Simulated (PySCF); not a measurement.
Molecule: `C[CH2][AlH2-][AsH3+]`, C₂H₁₀AlAs.

Numbering as in the mapped SMILES `[CH3:1][CH2:2][AlH2-:3][AsH3+:4]` (H(Xn): hydrogen on atom n).

Geometry PBE0-D3(BJ)/def2-SVP throughout; GIAO in PySCF 2.14, gas phase, one conformer, non-relativistic; equivalent atoms averaged; basis pcSseg-1.

Question: How do the absolute shieldings σ depend on the functional? (ppm; last column core-seconds on 1 thread of an x86-64 server CPU, shared host)

Answer: 
```tsv
functional	kind	C1	C2	Al3	As4	H(Al3)	H(As4)	H(C1)	H(C2)	core-s
HF	Hartree–Fock	178.3	193.0	456.5	1868.7	27.82	28.14	30.74	31.87	5.7
LDA	LDA	167.8	179.0	377.6	1755.3	26.11	27.19	29.72	30.55	12
PBE	GGA	165.2	177.5	400.0	1736.6	26.76	27.71	30.09	30.97	15
BLYP	GGA	159.9	171.4	394.3	1695.0	27.05	27.97	30.22	31.15	15
BP86	GGA	164.7	177.3	399.7	1730.7	26.84	27.76	30.15	31.05	15
OPBE	GGA	170.5	183.4	425.4	1739.2	26.95	27.68	30.16	31.05	15
KT2	GGA	167.7	179.9	418.9	1792.4	26.74	27.74	30.06	30.91	16
KT3	GGA	166.5	178.5	429.7	1750.5	27.19	27.97	30.22	31.12	17
B97-D	GGA	163.6	176.5	418.6	1703.6	27.23	27.93	30.27	31.24	17
B3LYP	global hybrid	164.7	177.2	406.0	1735.7	27.20	27.96	30.31	31.28	12
PBE0	global hybrid	170.5	183.9	415.0	1782.6	27.00	27.75	30.23	31.18	12
mPW1PW91	global hybrid	169.6	183.1	414.7	1770.7	27.10	27.81	30.28	31.24	12
WP04	global hybrid	156.5	169.7	418.0	1641.1	28.21	28.44	30.61	31.58	18
B97-2	global hybrid	169.2	182.8	423.8	1757.4	27.26	27.89	30.33	31.30	21
BHandHLYP	global hybrid	170.5	183.8	423.5	1790.1	27.43	27.99	30.44	31.47	20
CAM-B3LYP	range-separated hybrid	169.5	182.2	407.5	1760.1	27.17	27.89	30.31	31.31	26
wB97X-D	range-separated hybrid	171.0	185.2	418.3	1773.6	27.21	27.93	30.38	31.38	26
LC-wPBE	range-separated hybrid	176.9	191.3	418.4	1787.9	27.23	27.82	30.40	31.40	40
```

Question: Which nucleus moves most, in ppm?

Answer: As4 (arsenic bonded to Al, 3 H): from 1641.1 ppm with WP04 to 1868.7 ppm with HF. The smallest spread is 1.02 ppm, at H(C1). Proton shifts span only some 12 ppm, so a few tenths of a ppm matter as much there as several ppm in carbon.

Relativistic effects, spin–orbit coupling among them, are left out; they matter for As and for the light atoms bonded to it.
